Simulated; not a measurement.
Results of a calculation; reference values are marked as such.
Bh IV, 104 electrons, occupied as [Rn] 5f14 6d4. Code: a radial shooting solver on a logarithmic mesh with Libxc functionals. Model: Dirac Kohn-Sham, PBE, spin-unpolarised, spherical densities, finite nucleus; open shells fill j = l - 1/2 first; Fermi nuclear charge, rms radius 5.97 fm (estimated from 0.836 A^(1/3) + 0.57 fm).

Normalised radial functions P(r) = r R(r) (large component), r in bohr:

```
   r/bohr * 6s1/2, o 6d3/2 (the largest magnitude, 1.16, reaches the edge; | marks zero, & curves that meet)
 0.001017                             o  *
 0.001378                             o  *
 0.001882                             o   *
 0.002551                             o   *
 0.003485                             o   *
 0.004761                             o   *
 0.006453                             o  *
 0.008816                             o *
  0.01195                             &
  0.01632                          *  |o
   0.0223                        *    |o
  0.03022                       *     | o
  0.04129                          *  |  o
  0.05596                             |  *o
  0.07644                             |   o   *
   0.1044                             | o   *
   0.1415                         * o |
   0.1934                  *    o     |
   0.2621                         o*  |
    0.358                             |  o         *
   0.4891                             |        o *
   0.6629                  *          |    o
   0.9056  *                   o      |
    1.227      *     o                |
    1.677          o        *         |
    2.291               o          *  |
    3.104                      o      *
    4.241                           o *
    5.748                             &
    7.852                             &
```

6s1/2: eigenvalue -124.34 eV, 5 radial nodes at r = 0.0113, 0.0489, 0.127, 0.276, 0.580 bohr, <r> = 1.06 bohr, 90 % of the charge inside 1.49 bohr. 6d3/2: eigenvalue -31.496 eV, 3 radial nodes at r = 0.123, 0.318, 0.765 bohr, <r> = 1.86 bohr, 90 % of the charge inside 2.76 bohr.

The calculation behind this needed 0.23 s on one thread of Intel Xeon Platinum 8488C. The host was shared, so the time is rough.
